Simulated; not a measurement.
Reaction (ligand exchange at the Si–C bond): `CC(=O)[SiH2]N` + NH₃ → `N[SiH2]N` + `CC=O`

Isolated molecules relaxed with PBE0-D4/def2-TZVP; ΔE leaves out vibrations. CCSD(T)/CBS is the MP2 limit (def2-TZVPP, def2-QZVPP) plus CCSD(T) − MP2 in def2-TZVPP, frozen cores. This one scheme is used for every species. Functionals use def2-TZVPP. Each species was taken in one conformer, which may not be the lowest.

**Question.** Is it downhill or uphill in electronic energy at CCSD(T)/CBS, and by how much? (An estimate is asked.)

**Answer.** The program gave: Downhill: ΔE = -18.3 kcal/mol.

**Question.** What do these levels give: PBE-D4, ωB97X-V, B2PLYP, r2SCAN, PBE0, HF/def2-TZVPP, CCSD/def2-TZVPP, MP2/def2-QZVPP, SCS-MP2/def2-QZVPP, HF/CBS(def2), MP2/CBS(def2), CCSD/CBS(def2)? (Best estimate.)

**Answer.** The program gave: PBE-D4 -15.7, ωB97X-V -18.4, B2PLYP -19.3, r2SCAN -18.2, PBE0 -18.1, HF/def2-TZVPP -22.7, CCSD/def2-TZVPP -19.2, MP2/def2-QZVPP -19.4, SCS-MP2/def2-QZVPP -19.7, HF/CBS(def2) -22.8, MP2/CBS(def2) -19.3, CCSD/CBS(def2) -19.2 kcal/mol.

Largest T1 diagnostic among the species: 0.014.

From PBE to PBE0 (25 % exact exchange), in def2-TZVPP and without D4, ΔE moves by −1.6 kcal/mol. The D4 term adds +1.2 kcal/mol with B3LYP and +0.7 kcal/mol with PBE0; it sums over pairs of atoms, weighted by their polarisabilities, and B3LYP, whose exchange is more repulsive, gets the larger term. In def2-TZVPP, CCSD(T) changes the Hartree–Fock value by +4.3 kcal/mol (the triples alone add +0.9 kcal/mol) and MP2 changes it by +3.3 kcal/mol.

B3LYP here is the variant with VWN-RPA as its local correlation; programs differ in this.

Wall times of runs on species here (4 to 12 atoms): PBE0-D4/def2-TZVPP single point (4 runs), 0.46 to 2.8 s each; wB97X-V/def2-TZVPP single point (4 runs), 1.9 to 7 s each; PBE0-D4/def2-TZVP relaxation (4 runs), 2.4 to 26 s each; PBE0-D4/def2-TZVP vibrational analysis (3 runs), 7.5 to 53 s each. They ran on 2 to 4 threads of various AMD EPYC and Arm Neoverse processors. The hosts were shared with other jobs. The program was a development build.
